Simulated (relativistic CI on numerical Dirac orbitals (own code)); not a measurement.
## Energy levels of Bh38+

These numbers are calculated, not measured: Dirac-Coulomb-Breit CI, orbitals from a KLI potential per configuration, QED by a radiative potential, unscaled Slater integrals (own radial code, finite nucleus).

CI space (outside the closed core [Kr] 4d10 4f14): 5s²5p⁶5d, 5s²5p⁶5f, 5s²5p⁵5d², 5s²5p⁶5g, 5s²5p⁵5d5f, 5s²5p⁶6s, 5s5p⁶5d², 5s²5p⁶6p, 5s²5p⁵5d5g, 5s5p⁶5d5f, 5s²5p⁶6d, 5s²5p⁵5d6s, 5s5p⁶5d5g, 5s²5p⁶6f, 5s²5p⁵5d6p, 5s²5p⁶7s, 5s²5p⁶7p, 5s²5p⁶6g, 5s5p⁶5f6s, 5p⁶5d³, 5p⁵5d⁴, 5p⁵5d³5f, 5p⁶5d5f², 5p⁶5f³, 5p⁵5d²5f², 5p⁶5f²5g, 5p⁵5d5f³, 5p⁶5f²6s, 5s5p⁶5f², 5s5p⁵5f³. Double excitations out of closed p, d and f shells are left out; levels of such configurations are missing from the list, as are those of other unlisted configurations, and high levels can miss mixing partners. These lack a partner that the ground configuration has and come out too high: 5s²5p⁵5d5g, 5s²5p⁵5d6s, 5s²5p⁵5d6p, 5s²5p⁶6p, 5s²5p⁶6d.

The lowest level is 5s²5p⁶5d ²D3/2, with 100 % of that term; Hund's rules for 5s²5p⁶5d give ²D with J = 3/2, in agreement.

| No. | Configuration | Term | J | E (eV) | % | Next component (%) | Lifetime (s) |
| --- | --- | --- | --- | --- | --- | --- | --- |
| 1 | 5s²5p⁶5d | ²D | 3/2 | 0.000 | 100 |  |  |
| 2 | 5s²5p⁶5d | ²D | 5/2 | 31.447 | 100 |  | 5.70e-06 |
| 3 | 5p⁵5d²(3F) | ⁴D° | 3/2 | 146.967 | 38 | 25 ⁴F° | 2.29e-10 |
| 4 | 5p⁵5d²(3F) | ⁴D° | 1/2 | 148.150 | 82 | 16 ²P° | 5.34e-11 |
| 5 | 5p⁵5d²(3F) | ⁴F° | 5/2 | 150.055 | 34 | 24 ²D° | 7.83e-11 |
| 6 | 5p⁵5d²(3F) | ²G° | 7/2 | 151.204 | 34 | 29 ⁴G° | 1.01e-08 |
| 7 | 5p⁵5d²(1S) | ²P° | 3/2 | 157.709 | 32 | 22 ⁴P° | 4.04e-10 |
| 8 | 5p⁵5d²(3F) | ⁴D° | 5/2 | 175.955 | 47 | 24 ⁴P° | 1.76e-09 |
| 9 | 5p⁵5d²(3F) | ⁴G° | 9/2 | 178.573 | 69 | 19 ²G° | 5.07e-06 |
| 10 | 5p⁵5d²(3F) | ⁴F° | 7/2 | 179.181 | 40 | 35 ⁴D° | 7.36e-11 |
| 11 | 5p⁵5d²(3F) | ⁴D° | 3/2 | 180.918 | 45 | 34 ²D° | 4.42e-11 |
| 12 | 5p⁵5d²(3P) | ⁴P° | 5/2 | 181.174 | 36 | 36 ²F° | 8.69e-11 |
| 13 | 5p⁵5d²(1G) | ²H° | 11/2 | 182.137 | 71 | 29 ⁴G° | 1.76e-03 |
| 14 | 5p⁵5d²(3F) | ²G° | 7/2 | 182.818 | 45 | 31 ²F° | 3.81e-09 |
| 15 | 5p⁵5d²(3P) | ²S° | 1/2 | 184.425 | 34 | 30 ⁴P° | 2.47e-08 |
| 16 | 5p⁵5d²(1G) | ²F° | 7/2 | 186.504 | 33 | 30 ²G° | 3.33e-10 |
| 17 | 5p⁵5d²(3P) | ⁴D° | 5/2 | 186.911 | 45 | 41 ²D° | 1.63e-10 |
| 18 | 5p⁵5d²(3P) | ⁴S° | 3/2 | 187.919 | 36 | 30 ²D° | 2.48e-10 |
| 19 | 5p⁵5d²(1G) | ²G° | 9/2 | 188.726 | 64 | 20 ²H° | 6.58e-05 |
| 20 | 5p⁵5d²(1G) | ²F° | 5/2 | 195.469 | 68 | 19 5s²5p⁶5f ²F° | 1.51e-12 |
| 21 | 5p⁵5d²(3F) | ²D° | 3/2 | 199.966 | 44 | 26 ⁴F° | 6.13e-13 |
| 22 | 5p⁵5d²(3P) | ²P° | 1/2 | 205.008 | 75 | 18 ⁴D° | 5.16e-13 |
| 23 | 5p⁵5d²(3F) | ⁴G° | 11/2 | 209.834 | 71 | 29 ²H° | 3.39e-06 |
| 24 | 5p⁵5d²(1D) | ²D° | 5/2 | 212.043 | 53 | 19 ⁴P° | 3.87e-09 |
| 25 | 5p⁵5d²(1D) | ²F° | 7/2 | 212.412 | 45 | 35 ⁴D° | 2.54e-11 |
| 26 | 5p⁵5d²(3F) | ⁴F° | 9/2 | 213.830 | 49 | 43 ²G° | 2.69e-06 |
| 27 | 5p⁵5d²(1D) | ²P° | 1/2 | 217.089 | 58 | 28 ²S° | 2.12e-11 |
| 28 | 5p⁵5d²(3F) | ²F° | 7/2 | 221.520 | 41 | 28 ⁴D° | 1.91e-11 |
| 29 | 5p⁵5d²(1S) | ²P° | 3/2 | 224.837 | 58 | 22 ²D° | 9.57e-07 |
| 30 | 5s²5p⁶5f | ²F° | 5/2 | 231.208 | 58 | 22 5s²5p⁵5d² ²D° | 3.15e-13 |
| 31 | 5p⁵5d²(3P) | ²P° | 3/2 | 234.196 | 54 | 16 ²D° | 5.83e-13 |
| 32 | 5p⁵5d²(3F) | ²D° | 5/2 | 237.625 | 38 | 22 5s²5p⁶5f ²F° | 3.93e-13 |
| 33 | 5s²5p⁶5f | ²F° | 7/2 | 240.230 | 70 | 11 5s²5p⁵5d² ²F° | 5.01e-13 |
| 34 | 5s²5p⁶6s | ²S | 1/2 | 290.093 | 100 |  | 1.04e-09 |
| 35 | 5p⁵5d²(3F) | ⁴G° | 5/2 | 337.777 | 48 | 40 ²F° | 5.41e-13 |
| 36 | 5s²5p⁶6p | ²P° | 1/2 | 340.311 | 96 | 2 5s²5p⁵5d² ²P° | 5.82e-13 |
| 37 | 5p⁵5d²(1S) | ²P° | 1/2 | 352.156 | 51 | 33 ⁴D° | 1.79e-13 |
| 38 | 5p⁵5d²(3F) | ²D° | 3/2 | 355.559 | 55 | 26 ⁴F° | 1.06e-13 |
| 39 | 5s²5p⁵5d5f | ⁴G | 5/2 | 361.649 | 87 | 9 ²F | 1.35e-11 |
| 40 | 5p⁵5d²(3F) | ⁴G° | 7/2 | 366.270 | 49 | 23 ²G° | 9.48e-11 |
| 41 | 5s²5p⁵5d² | ²D° | 5/2 | 366.986 | 26 | 21 ⁴F° | 6.32e-12 |
| 42 | 5s²5p⁵5d5f | ⁴G | 7/2 | 367.513 | 48 | 30 ⁴H | 8.28e-12 |
| 43 | 5s²5p⁵5d5f | ²I | 11/2 | 368.235 | 45 | 34 ⁴I | 1.69e-11 |
| 44 | 5p⁵5d²(3P) | ⁴D° | 3/2 | 368.489 | 42 | 26 ²D° | 1.08e-11 |
| 45 | 5p⁵5d²(3P) | ⁴P° | 1/2 | 369.019 | 47 | 28 ⁴D° | 3.28e-09 |
| 46 | 5s²5p⁵5d5f | ⁴F | 3/2 | 369.947 | 37 | 24 ²D | 1.12e-12 |
| 47 | 5s²5p⁵5d5f | ⁴H | 9/2 | 370.745 | 33 | 27 ²H | 1.95e-11 |
| 48 | 5p⁵5d²(1G) | ²H° | 9/2 | 370.798 | 53 | 33 ²G° | 1.34e-08 |
| 49 | 5s²5p⁵5d5f | ⁴D | 1/2 | 370.972 | 67 | 29 ²P | 9.60e-13 |
| 50 | 5s²5p⁵5d5f | ⁴F | 5/2 | 371.199 | 30 | 29 ²D | 1.19e-12 |
| 51 | 5s²5p⁵5d5f | ²F | 7/2 | 373.770 | 30 | 26 ²G | 1.02e-12 |
| 52 | 5s²5p⁵5d5f | ⁴F | 3/2 | 374.915 | 64 | 21 ⁴D | 5.70e-13 |
| 53 | 5s²5p⁵5d5f | ⁴F | 5/2 | 376.213 | 41 | 18 ⁴G | 5.30e-13 |
| 54 | 5s²5p⁵5d5f | ⁴D | 7/2 | 377.737 | 26 | 21 ⁴F | 1.08e-12 |
| 55 | 5s²5p⁵5d5f | ⁴P | 1/2 | 378.569 | 52 | 24 ²S | 9.70e-13 |
| 56 | 5s²5p⁵5d5f | ⁴G | 9/2 | 379.409 | 43 | 22 ⁴F | 7.89e-13 |
| 57 | 5s²5p⁵5d5f | ²H | 11/2 | 380.136 | 40 | 32 ⁴G | 1.19e-12 |
| 58 | 5s²5p⁵5d5f | ⁴I | 13/2 | 380.689 | 59 | 31 ²I | 2.74e-12 |
| 59 | 5s²5p⁵5d5f | ²G | 7/2 | 381.272 | 38 | 22 ⁴G | 4.94e-13 |
| 60 | 5s²5p⁵5d5f | ²H | 9/2 | 381.729 | 31 | 27 ²G | 5.27e-13 |
| 61 | 5p⁵5d²(3F) | ²D° | 5/2 | 382.211 | 39 | 23 ⁴D° | 1.55e-13 |
| 62 | 5s²5p⁵5d5f | ⁴D | 7/2 | 382.767 | 36 | 22 ²F | 7.20e-13 |
| 63 | 5s²5p⁵5d5f | ²F | 5/2 | 382.828 | 29 | 25 ²D | 9.56e-13 |
| 64 | 5s²5p⁵5d5f | ²H | 9/2 | 383.156 | 41 | 25 ²G | 1.63e-12 |
| 65 | 5p⁵5d²(1G) | ²F° | 7/2 | 383.745 | 55 | 23 ²G° | 1.60e-13 |
| 66 | 5s²5p⁵5d5f | ⁴D | 3/2 | 383.754 | 26 | 25 ²P | 6.54e-13 |
| 67 | 5s²5p⁵5d5f | ²F | 5/2 | 384.563 | 27 | 25 ²D | 5.59e-13 |
| 68 | 5p⁵5d²(3P) | ²P° | 3/2 | 384.714 | 44 | 18 ⁴D° | 1.67e-13 |
| 69 | 5s²5p⁵5d5f | ²G | 9/2 | 385.700 | 33 | 32 ⁴G | 1.07e-12 |
| 70 | 5s²5p⁵5d5f | ⁴H | 11/2 | 386.689 | 44 | 24 ²I | 2.42e-12 |

Energies count from the lowest computed level; ° marks odd parity; lifetimes are radiative, by E1, M1, E2, M2, E3 decay to levels of this space only. Percentages are summed over parent terms; the parents shown are those of the largest component, closed shells are left out there.

The mean weight of the leading LS term, summed over parents, in these 70 levels is 50 %, and that of the leading jj configuration (from the same eigenvectors) 92 %, so jj coupling describes them better and the LS labels are nominal.

At this charge energies of transitions that change n are usually good to better than 1 %, and those within a shell (Δn = 0) to a few per cent.

LS names give the leading component of a level, which can be under half, so a name can repeat, a term be missing and a line seem to break the LS rules.

The calculation behind this took 11 s on one thread of Intel Xeon 6975P-C (Granite Rapids). The host was shared with other jobs.
